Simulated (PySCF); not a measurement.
CH3O, charge -1, singlet, geometry from GFN2-xTB (a state made from the parent by changing its charge) (in this run its highest filled SCF level lies above zero, so its values depend strongly on the basis, on diffuse functions most of all), with bond 5-1 at 2.0 times its length. Base run: PySCF with PBE/def2-SVP.

Geometry (Å):
```xyz
5

C     -0.5139     0.0763     0.0222
O      0.7645    -0.1135    -0.0331
H     -1.0002    -0.0749     1.0609
H     -0.8786     1.1335    -0.2737
H     -1.7935    -1.2932    -1.3343
```
Charge -1, spin multiplicity 1.
All else is at PySCF's defaults.
Base energy -114.79652 Eh.

Variants of this job, named by their change:

```csv
change,ΔE vs base (µEh),SCF cycles,outcome
base,0.0,12,converged
init_guess = huckel,0.0,17,converged
conv_tol = 1e-4,168,8,converged
DIIS = EDIIS,-,50,not converged
conv_tol = 1e-6,0.1,10,converged
diis_space = 12,0.0,12,converged
diis = off (with mf.max_cycle = 100),-,100,not converged
solver = newton; init_guess = 1e,0.0,-,converged
level_shift = 0.1 (with mf.max_cycle = 100),0.0,15,converged
conv_tol_grad = 1e-7,0.0,14,converged
diis = off; damp = 0.6 (with mf.diis_start_cycle = 200; with mf.max_cycle = 150),-,150,not converged
level_shift = 1.0 (with mf.max_cycle = 100),-,47,not converged
DIIS = ADIIS,0.0,26,converged
```
